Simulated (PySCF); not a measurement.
Electric field gradients and quadrupole coupling constants

Compound: AsP3SeSeSe nortricyclane, AsP3Se3.
Z-matrix (Å and degrees, PBE0-D3(BJ)/def2-SVP geometry), rows numbered from 1:
```
As
Se  1  2.3726
P   2  2.2360  1  100.83
P   3  2.2491  2  106.87  1    31.47
Se  4  2.2356  3  106.87  2     0.10
P   4  2.2495  3   60.03  2  -100.06
Se  6  2.2372  3  106.97  4   -99.86
```

Field gradients from the PBE0/pcSseg-1 density (PySCF, non-relativistic), principal values in atomic units, ordered |Vxx| ≤ |Vyy| ≤ |Vzz|:

```csv
atom,Vxx,Vyy,Vzz
As1,1.0310,1.0333,-2.0643
```

**Question.** Find the asymmetry η = (Vxx − Vyy)/Vzz and the couplings χ = eQV/h (234.96 MHz × Q in barn × V in au), with Q(75As) = 0.314 b.

**Answer.** 
```json
{"atom": "As1", "environment": "arsenic bonded to 3 Se", "nucleus": "75As", "η": "0.00", "χzz (MHz)": "-152.3", "χxx (MHz)": "76.1", "χyy (MHz)": "76.2"}
```

The gradient is axial or nearly so (η below 0.05) at As1. 

**Question.** What is Vzz at As1 in SI units (1 au = 9.71736 × 10²¹ V/m²)?

**Answer.** -2.0643 au = -20.060 × 10²¹ V/m².

One conformer (not necessarily the lowest) at the PBE0-D3(BJ)/def2-SVP geometry, without solvent, vibrations or thermal averaging. The calculation is non-relativistic, for arsenic and selenium too. These gradients aren't converged with respect to the basis.

The run behind these numbers computed NMR shieldings as well. On one thread, Intel Xeon Platinum 8488C (x86_64), shared host with 96 logical CPUs at a one-minute load of 39, this took 85 s (grids of density and orbitals included) and 1.4 GiB of memory at its peak.
